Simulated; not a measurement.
Geometry (Å), basis def2-TZVP:
```xyz
6

F      1.61484    -0.70805     0.00111
C      0.62334     0.18610    -0.01767
C     -0.63636    -0.20709     0.00729
F     -1.62753     0.68755    -0.01135
H      0.96395     1.20964    -0.05349
H     -0.97726    -1.23054     0.04340
```

Output of a run of the program:

```
Functional definition: B3LYP
integrals: 0.04 GiB planned
760 factors; their error is unknown
mean field: 0.41 GiB planned
mean field evaluation 1: about -7539.6270 eV, gradient 3.7e1 eV
mean field evaluation 2: about -7540.1280 eV, gradient 3.3e1 eV
mean field evaluation 4: about -7542.3234 eV, gradient 3.9e-1 eV
mean field evaluation 8: about -7542.3310 eV, gradient 5.0e-2 eV
mean field -7542.33102001 eV, -277.1755526096 hartree, gradient 6.2e-5 eV, S^2 0.000000; 0 other end points of the search recorded, 0 dependent functions left out
the calculation of the forces begins
reference -7542.33120914 eV, -277.1755595602 hartree; 16, 16 occupied and 120, 120 virtual orbitals, 760 factors
relax step   1: F+E_penalty+E_count = -7542.45190976 eV  Δ(F+E_penalty+E_count) = +0.000e0 eV  max|allowed force component| = 3.419e-1 eV/Å  Δτ_max = 0.0000 Å  (26 SCF iters, accepted)
these checks for a lower state are left out or cut short: starts, cluster_reference, orbital_swaps, neighbouring_geometries, increment
integrals: 0.04 GiB planned
760 factors; their error is unknown
mean field: 0.41 GiB planned
mean field evaluation 16: about -7542.3269 eV, gradient 7.9e-1 eV
mean field -7542.33578253 eV, -277.1757276292 hartree, gradient 7.4e-6 eV, S^2 0.000000; 0 other end points of the search recorded, 0 dependent functions left out
the calculation of the forces begins
reference -7542.33597176 eV, -277.1757345833 hartree; 16, 16 occupied and 120, 120 virtual orbitals, 760 factors
relax step   2: F+E_penalty+E_count = -7542.45663712 eV  Δ(F+E_penalty+E_count) = -4.727e-3 eV  max|allowed force component| = 1.438e-1 eV/Å  Δτ_max = 0.0067 Å  (30 SCF iters, accepted)
these checks for a lower state are left out or cut short: starts, cluster_reference, orbital_swaps, neighbouring_geometries, increment
integrals: 0.04 GiB planned
760 factors; their error is unknown
mean field: 0.41 GiB planned
mean field -7542.33678901 eV, -277.1757646165 hartree, gradient 7.5e-6 eV, S^2 0.000000; 0 other end points of the search recorded, 0 dependent functions left out
the calculation of the forces begins
reference -7542.33697822 eV, -277.1757715699 hartree; 16, 16 occupied and 120, 120 virtual orbitals, 760 factors
relax step   3: F+E_penalty+E_count = -7542.45764051 eV  Δ(F+E_penalty+E_count) = -1.003e-3 eV  max|allowed force component| = 2.664e-2 eV/Å  Δτ_max = 0.0047 Å  (31 SCF iters, accepted)
these checks for a lower state are left out or cut short: starts, cluster_reference, orbital_swaps, neighbouring_geometries, increment
integrals: 0.04 GiB planned
760 factors; their error is unknown
mean field: 0.41 GiB planned
mean field evaluation 32: about -7542.3366 eV, gradient 4.1e-1 eV
mean field -7542.33680195 eV, -277.1757650922 hartree, gradient 7.5e-6 eV, S^2 0.000000; 0 other end points of the search recorded, 0 dependent functions left out
the calculation of the forces begins
reference -7542.33699112 eV, -277.1757720439 hartree; 16, 16 occupied and 120, 120 virtual orbitals, 760 factors
relax step   4: F+E_penalty+E_count = -7542.45765357 eV  Δ(F+E_penalty+E_count) = -1.306e-5 eV  max|allowed force component| = 1.142e-2 eV/Å  Δτ_max = 0.0007 Å  (31 SCF iters, accepted)
these checks for a lower state are left out or cut short: starts, cluster_reference, orbital_swaps, neighbouring_geometries, increment
integrals: 0.04 GiB planned
760 factors; their error is unknown
mean field: 0.41 GiB planned
mean field -7542.33680194 eV, -277.1757650918 hartree, gradient 7.6e-6 eV, S^2 0.000000; 0 other end points of the search recorded, 0 dependent functions left out
the calculation of the forces begins
reference -7542.33699111 eV, -277.1757720435 hartree; 16, 16 occupied and 120, 120 virtual orbitals, 760 factors
relax step   5: F+E_penalty+E_count = -7542.45765470 eV  Δ(F+E_penalty+E_count) = -1.122e-6 eV  max|allowed force component| = 8.226e-3 eV/Å  Δτ_max = 0.0002 Å  (31 SCF iters, accepted)
these checks for a lower state are left out or cut short: starts, cluster_reference, orbital_swaps, neighbouring_geometries, increment
integrals: 0.04 GiB planned
760 factors; their error is unknown
mean field: 0.41 GiB planned
mean field -7542.33680231 eV, -277.1757651054 hartree, gradient 7.4e-6 eV, S^2 0.000000; 0 other end points of the search recorded, 0 dependent functions left out
the calculation of the forces begins
reference -7542.33699148 eV, -277.1757720572 hartree; 16, 16 occupied and 120, 120 virtual orbitals, 760 factors
relax step   6: F+E_penalty+E_count = -7542.45765527 eV  Δ(F+E_penalty+E_count) = -5.717e-7 eV  max|allowed force component| = 2.920e-4 eV/Å  Δτ_max = 0.0001 Å  (32 SCF iters, accepted)
integrals: 0.04 GiB planned
760 factors; their error is unknown
mean field: 0.41 GiB planned
mean field evaluation 64: about -7542.3366 eV, gradient 4.1e-1 eV
mean field -7542.33680231 eV, -277.1757651054 hartree, gradient 7.3e-6 eV, S^2 0.000000; 1 other end points of the search recorded, 0 dependent functions left out
the calculation of the forces begins
reference -7542.33699148 eV, -277.1757720572 hartree; 16, 16 occupied and 120, 120 virtual orbitals, 760 factors
Total energy: -7542.45784444 eV, -277.1802133214 hartree
Atom 0 at     1.617169    -0.719167     0.001418 Å, force    -0.000160    -0.000011     0.000152 eV/Å
Atom 1 at     0.623101     0.186931    -0.017586 Å, force    -0.000062     0.000012    -0.000292 eV/Å
Atom 2 at    -0.636106    -0.207726     0.007414 Å, force     0.000049    -0.000004    -0.000264 eV/Å
Atom 3 at    -1.630169     0.698376    -0.011686 Å, force     0.000159    -0.000003     0.000143 eV/Å
Atom 4 at     0.955248     1.214629    -0.053653 Å, force    -0.000072     0.000010     0.000135 eV/Å
Atom 5 at    -0.968260    -1.235425     0.043383 Å, force     0.000086    -0.000003     0.000126 eV/Å
Dipole moment:    -0.000000    -0.000002    -0.000008 e Å
```

Question: Write an input that produces this run.

Answer: This is not unique; one that fits is 
Input:
```yaml
crystal:
  periodic: [false, false, false]
  atoms:
    - {symbol: F, position_ang: [1.61484385, -0.70804853, 0.00110808]}
    - {symbol: C, position_ang: [0.62334450, 0.18610362, -0.01767449]}
    - {symbol: C, position_ang: [-0.63636284, -0.20709400, 0.00729295]}
    - {symbol: F, position_ang: [-1.62752502, 0.68755181, -0.01134787]}
    - {symbol: H, position_ang: [0.96394584, 1.20964031, -0.05349123]}
    - {symbol: H, position_ang: [-0.97726278, -1.23053606, 0.04340223]}
basis:
  gaussian:
    orbitals: def2-TZVP
hamiltonian:
  xc: b3lyp
  dispersion: d3bj
relax: {f_tol: 0.002, max_steps: 150}
```
